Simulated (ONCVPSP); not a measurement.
## Hardness and transferability of assorted potentials

Generated with ld1.x 7.5 (TM, RRKJ, ultrasoft, PAW), atompaw 4.2 or ONCVPSP 4.0.1. The cutoff is in Ry: for ld1.x and atompaw files where the sum of valence levels is converged to 10 mRy in a Bessel basis, for ONCV files where the hardest occupied wave has 1 mHa per electron of residual kinetic energy. The error is the largest all-electron minus pseudo excitation energy over each file’s own test configurations (ionisations up to +4, promotions, holes and added fractions of an electron), all of which were solved. The labels leave out finer settings (local radius, basis sizes, second energies), which also bear on the numbers. Spin-polarised tests are not counted. The rows are a selection from randomly drawn settings: files with unsolved tests, undetermined cutoffs or missed reference levels are left out.

A true bound ghost makes a file unfit for plane-wave use even where its test errors are small: the radial tests pick states by their node count and pass the ghost by.

| element | potential | cutoff (Ry) | largest error (meV) | bound ghosts |
| --- | --- | --- | --- | --- |
| N | ONCV, PBE, scalar-relativistic, rc 0.95/1.65/1.45 (spd), local smoothed, core correction yes, reference 2s2 2p1.5, qcut 5.4/8/7, projectors 2/3/1 | 171 | +74 | none |
| Co | ONCV, LDA (Perdew-Wang 92), scalar-relativistic, rc 2.05/2.15/1.55 (spd), local smoothed, core correction yes, reference 3d7 4s2, qcut 2.5/4.1/10.4, projectors 1/2/3 | 85 | -27 | none |
| Se | ONCV, PBE, scalar-relativistic, rc 1.50/1.40/1.20 (spd), local smoothed, core correction yes, reference 3d10 4s2 4p4, qcut 4/5.2/14.7, projectors 3/2/2 | 165 | -4.8 | s |
| Tb | ONCV, PBEsol, scalar-relativistic, rc 2.45/1.70/3.30 (spd), local smoothed, core correction yes, reference 5s2 5p6 5d1 6s1.5, qcut 5.7/5.7/3.7, projectors 3/1/3 | 30 | +17 | none |
| Re | ONCV, BLYP, fully relativistic, rc 1.65/1.90/2.30 (spd), local smoothed, core correction yes, reference 5s2 5p6 5d5 6s2, qcut 5.9/6.6/6.3, projectors 2/2/2 | 35 | -14 | none |
| At | ONCV, PBE, scalar-relativistic, rc 1.70/2.25/1.65/0.55 (spdf), local smoothed, core correction no, reference 4f14 5d10 6s2 6p4, qcut 3/3.5/7.4/31.1, projectors 2/2/2/2 | 857 | -12 | s, p, d |
| Am | ONCV, PBE, scalar-relativistic, rc 2.30/3.35/2.50/1.20 (spdf), local smoothed, core correction yes, reference 5f7 6s2 6p6 7s1 7p1, qcut 6.4/4.7/4.4/10, projectors 2/2/2/2 | 173 | -9.2 | s, p, d |

**Question.** Fill in the row for Tl: ONCV, PBE, scalar-relativistic, rc 1.75/2.65/2.75 (spd), local smoothed, core correction no, reference 6s1.75 6p1.25, qcut 4/3.2/3.4, projectors 3/2/2.

**Answer.** cutoff 62 Ry, largest error +121 meV, bound ghosts: s.

**Question.** Fill in the row for I: ONCV, PBEsol, scalar-relativistic, rc 1.15/1.10/1.25/1.00 (spdf), local smoothed, core correction no, reference 4s2 4p6 4d10 5s2 5p5, qcut 10.1/14.7/13.3/10.4, projectors 2/2/2/2.

**Answer.** cutoff 134 Ry, largest error -93 meV, bound ghosts: none.

Time and hardware: 9 timed runs behind this took 3.1 to 9.4 s of wall time each (median 5.7 s), on one thread (processor not recorded).
